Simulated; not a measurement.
The numbers below are computed, except where a source is named.
Species: Es. Configuration: [Hg] 5f12 6p5 7s2 (not the ground configuration).

Code: a radial shooting solver on a logarithmic mesh with Libxc functionals. Model: scalar-relativistic Kohn-Sham, PBE, spin-polarised, spherical densities, finite nucleus; open shells are filled with parallel spins first (spin-orbit coupling, left out, can overturn this in heavy ions); Fermi nuclear charge, rms radius 5.85 fm (estimated from 0.836 A^(1/3) + 0.57 fm).

Energy parts (eV):
| part | energy |
|---|---|
| total | -919576.60 |
| kinetic | 1117448.25 |
| electron-nucleus | -2361327.84 |
| Hartree | 339003.01 |
| exchange-correlation | -14700.02 |

Orbitals (lengths in bohr, moments of r in powers of bohr; r(max) is where P^2 peaks):
orbital,occ.,eigenvalue (eV),<1/r>,r(max),<r^2>,<r^4>
1s up,1,-138985.9,140.8,0.007065,0.0002114,1.312e-07
1s down,1,-138985.9,140.8,0.007065,0.0002114,1.312e-07
2s up,1,-26746.16,33.26,0.04297,0.003125,0.00001728
2s down,1,-26746.13,33.26,0.04297,0.003125,0.00001728
2p up,3,-21601.20,26.56,0.03756,0.002917,0.00001707
2p down,3,-21601.16,26.56,0.03756,0.002917,0.00001707
3s up,1,-6906.254,12.16,0.1223,0.02005,0.0006077
3s down,1,-6905.973,12.16,0.1223,0.02005,0.0006077
3p up,3,-5501.679,10.31,0.1269,0.02219,0.0007702
3p down,3,-5501.379,10.31,0.1269,0.02219,0.0007702
3d up,5,-4416.584,9.474,0.1042,0.01861,0.0006015
3d down,5,-4416.342,9.474,0.1042,0.01860,0.0006014
4s up,1,-1830.111,5.331,0.2713,0.09107,0.01183
4s down,1,-1829.908,5.331,0.2713,0.09107,0.01183
4p up,3,-1372.605,4.593,0.2936,0.1086,0.01709
4p down,3,-1372.429,4.593,0.2936,0.1086,0.01709
4d up,5,-959.2980,4.144,0.2960,0.1174,0.02103
4d down,5,-959.1020,4.144,0.2961,0.1174,0.02102
4f up,7,-538.6421,3.805,0.2536,0.1117,0.02164
4f down,7,-538.3538,3.805,0.2536,0.1117,0.02162
5s up,1,-416.6688,2.460,0.5533,0.3738,0.1951
5s down,1,-415.8079,2.462,0.5531,0.3734,0.1946
5p up,3,-270.6994,2.092,0.6191,0.4825,0.3312
5p down,3,-269.6332,2.094,0.6188,0.4817,0.3300
5d up,5,-130.3541,1.753,0.6913,0.6558,0.6484
5d down,5,-129.0842,1.755,0.6907,0.6540,0.6448
6s up,1,-58.0260,1.034,1.167,1.839,4.904
6s down,1,-56.3719,1.032,1.166,1.846,4.960
6p up,3,-24.9316,0.7882,1.425,3.034,14.23
6p down,2,-23.4983,0.7814,1.429,3.098,14.98
5f up,7,-4.2014,1.153,0.8526,1.783,8.649
7s up,1,-4.1453,0.3242,3.216,16.92,462.1
7s down,1,-3.9466,0.3158,3.291,17.73,508.8
5f down,5,-2.7323,1.146,0.8507,1.884,11.04
7p up,0,-0.8831,0.1969,5.002,46.07,3739
6d up,0,-0.8582,0.3580,2.364,18.86,897.7
7p down,0,-0.8559,0.1923,5.111,48.28,4099
6d down,0,-0.5105,0.3156,2.594,25.81,1779

The highest occupied level is 5f down at -2.732 eV. The electron density at the nucleus is 1.256e+07 e/bohr^3 (large components only). Spin moment in Bohr magnetons: 3. Summed over all electrons, <r^2> = 89.68 bohr^2, which gives a Langevin (diamagnetic) susceptibility term of -71 x 10^-6 cm^3/mol. The spin density at the nucleus is -5.62 e/bohr^3 (1s -2.46, 2s -0.29, 3s -7.89, 4s 8.89, 5s -27.75, 6s 5.48, 7s 18.39).

Time and hardware: the calculation behind this took 0.58 s on one thread (processor not recorded).
